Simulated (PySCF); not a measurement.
C₂H₄N, charge +1. Atoms are numbered in the order given.

```xyz
7

C      0.0000     0.0000    -1.2658
C      0.0000     0.0000     0.1678
N      0.0000     0.0000     1.3058
H     -0.8952     0.5168    -1.6225
H      0.0000    -1.0337    -1.6225
H      0.8952     0.5168    -1.6225
H      0.0000     0.0000     2.3152
```
Charge +1, spin multiplicity 1.

Geometry: B3LYP-D3(BJ)/def2-TZVP. The isomer is the one that the SMILES or the coordinates give; other isomers of the formula were not compared.

Calculation: PySCF with PBE/def2-TZVPD.

ESP charges are fitted to the potential on shells at 1.4 to 2.0 van der Waals radii. Atomic charges (e):

```json
[
 {"atom": "C1", "IAO": "-0.48", "meta-Löwdin": "…", "ESP fit": "-0.60"},
 {"atom": "C2", "IAO": "0.42", "meta-Löwdin": "0.39", "ESP fit": "0.57"},
 {"atom": "N3", "IAO": "-0.11", "meta-Löwdin": "…", "ESP fit": "-0.33"},
 {"atom": "H4", "IAO": "0.26", "meta-Löwdin": "0.22", "ESP fit": "0.29"},
 {"atom": "H5", "IAO": "0.26", "meta-Löwdin": "0.22", "ESP fit": "0.29"},
 {"atom": "H6", "IAO": "0.26", "meta-Löwdin": "0.22", "ESP fit": "0.29"},
 {"atom": "H7", "IAO": "0.40", "meta-Löwdin": "…", "ESP fit": "0.50"}
]
```

Question: What belongs in the gaps? (An estimate is asked for; the answer gives what the named calculation found.)

Answer: 
- C1, meta-Löwdin: -0.37
- N3, meta-Löwdin: -0.04
- H7, meta-Löwdin: 0.36
